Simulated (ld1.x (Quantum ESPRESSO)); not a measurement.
# Configuration tests for osmium (Os) (TM semilocal)

- Element: Os (Z = 76)
- Generator: ld1.x (Quantum ESPRESSO) 7.5
- Type: norm-conserving Troullier–Martins (semilocal form)
- Functional: PBE
- Relativity: scalar-relativistic
- Frozen core: [Kr] 4d10
- Valence charge: 30
- Reference configuration: 4f14 5s2 5p6 5d6 6s1.5 6p0.5
- Partial waves: 5s (bound): rc 1.30 bohr; 5p (bound): rc 2.00 bohr; 4f (bound): rc 0.55 bohr; 5d (bound): rc 2.45 bohr
- Local potential: the d channel
- Core correction: a·sin(br)/r model core inside 0.35 bohr

Occupied shells without a wave of their own: 6p, 6s. They enter only through the test configuration that unscreens the potential, and ld1.x also counts them in the model core charge.

Energies are relative to the spin-unpolarised reference configuration 4f14 5s2 5p6 5d6 6s1.5 6p0.5; without spin polarisation the order of configurations can differ from experiment. The frozen-core shift is the all-electron ΔE with the core orbitals held at their reference shape minus the fully relaxed ΔE.

ld1.x takes every shell without a wave as core, so the model core holds the 6p, 6s electrons as well and exchange and correlation see them twice. This cancels in the reference configuration, but the file is broken for other ones, and its errors say nothing about a proper core correction.

```tsv
valence configuration	charge	ΔE all-electron (eV)	error AE − PS (meV)	frozen-core shift (meV)
4f14 5s2 5p6 5d6 6s2 6p0	0	-2.481	+137	-0.7
4f14 5s2 5p6 5d6 6s1 6p0	+1	7.096	-608	+2.8
4f14 5s2 5p6 5d6 6s0 6p0	+2	24.010	-1810	+7.9
4f14 5s2 5p6 5d5 6s2 6p1	0	3.624	+467	-5.0
4f14 5s1 5p6 5d6 6s2 6p0	+1	95.745	-6.3	+61
4f14 5s2 5p6 5d6 6s0 6p1	+1	13.240	-836	+3.6
4f13 5s2 5p6 5d7 6s2 6p0	0	47.768	-181	+173
```

A variational frozen-core shift is positive and of second order in the change. This column holds negative values, so the frozen-core run of ld1.x carries numerical noise or an error of first order here, and the column gives no more than the rough size of the effect.

A Bessel basis up to 400 Ry misses an occupied level by 2.23 Ry, so cutoffs and ghosts were not judged. The potential misses its own reference levels by up to 0.5 eV.

Cost: the calculation behind this took 6.2 s of wall time on one thread (processor not recorded).
